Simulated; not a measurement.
Results of a calculation; reference values are marked as such.
Problem. All-electron atom: Md XXXI in [Xe] 4f14 5d1 6s2 (not the ground configuration). Code: a radial shooting solver on a logarithmic mesh with Libxc functionals. Model: scalar-relativistic Kohn-Sham, LDA (Slater exchange, Perdew-Wang correlation), spin-polarised, spherical densities, point nucleus; open shells are filled with parallel spins first (spin-orbit coupling, left out, can overturn this in heavy ions). Some entries of the table are withheld. Estimate them.

orbital,occ.,eigenvalue (eV),r(max) (bohr),<r^2> (bohr^2)
1s up,1,-147490.1,0.006747,0.0001978
1s down,1,-147490.1,0.006747,0.0001978
2s up,1,-29347.19,0.04145,0.002919
2s down,1,-29346.82,0.04145,0.002919
2p up,3,-23596.38,0.03661,0.002775
2p down,3,-23596.05,0.03661,0.002775
3s up,1,-8278.598,0.1182,0.01874
3s down,1,-8278.386,0.1182,0.01874
3p up,3,-6716.845,0.1237,0.02101
3p down,3,-6716.623,0.1237,0.02101
3d up,5,-5570.950,0.1015,0.01764
3d down,5,-5570.647,0.1015,0.01764
4s up,1,-2843.582,0.2614,0.08406
4s down,1,-2843.214,0.2614,0.08405
4p up,3,-2331.955,0.2843,0.1007
4p down,3,-2331.580,0.2843,0.1007
4d up,5,-1893.022,0.2859,0.1077
4d down,5,-1892.583,0.2859,0.1076
4f up,7,-1455.485,0.2424,0.09890
4f down,7,-1455.047,0.2424,0.09883
5s up,1,-1264.023,0.5187,0.3104
5s down,1,-1262.434,0.5184,0.3102
5p up,3,-1081.108,0.5730,0.3781
5p down,3,-1079.333,0.5728,0.3780
5d up,1,-908.8839,0.6160,0.4428
5d down,0,-907.0845,0.6158,0.4429
6s up,1,-711.2483,0.9168,(1)
6s down,1,-710.2749,0.9174,(2)
6p up,0,(3),1.007,1.062
6p down,0,(4),1.008,1.064
7s up,0,-457.2980,1.447,2.059
7s down,0,-456.9393,1.448,2.061

Solution. 
(1) 6s up <r^2> (bohr^2): 0.8889
(2) 6s down <r^2> (bohr^2): 0.8908
(3) 6p up eigenvalue (eV): -629.6042
(4) 6p down eigenvalue (eV): -628.8641

The run behind this needed 0.24 s of wall time on one thread (processor not recorded).
